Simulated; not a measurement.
Rn78+, 8 electrons, occupied as 2s2 2p4 3d2 (not the ground configuration).

Calculated with a radial shooting solver on a logarithmic mesh with Libxc functionals: scalar-relativistic Kohn-Sham, SCAN, spin-polarised, spherical densities, finite nucleus; open shells are filled with parallel spins first (spin-orbit coupling, left out, can overturn this in heavy ions); meta-GGA in the generalised Kohn-Sham scheme; Fermi nuclear charge, rms radius 5.6915 fm.

Energy parts (eV):
total: -178386.96
kinetic: 199260.43
electron-nucleus: -386659.65
Hartree: 11088.89
exchange-correlation: -2076.63

Orbitals (lengths in bohr, moments of r in powers of bohr; <r^-3> diverges for s and p1/2; r(90%) holds 90 % of the orbital's charge):
orbital  occ.  eigenvalue (eV)  <r^-3>  r(90%)      <r>
2s up       1        -26559.22       -  0.0945  0.06085
2s down     1        -26453.97       -  0.0945  0.06088
2p up       3        -23960.75   40450  0.0896  0.05510
2p down     1        -23827.37   40290  0.0897  0.05518
3d up       2        -9697.482    1513   0.192   0.1263

The highest occupied level is 3d up at -9697.5 eV. The electron density at the nucleus is 5.529e+05 e/bohr^3 (large components only). The density falls to 0.001 e/bohr^3 at r = 0.42 bohr. Spin moment in Bohr magnetons: 4. The spin density at the nucleus is 1053 e/bohr^3 (2s 1053).

Empty levels of this run are not shown, since the potential may be unsettled where no density lies.

Time and hardware: the run behind this took 0.14 s (wall time) on one thread (processor not recorded).
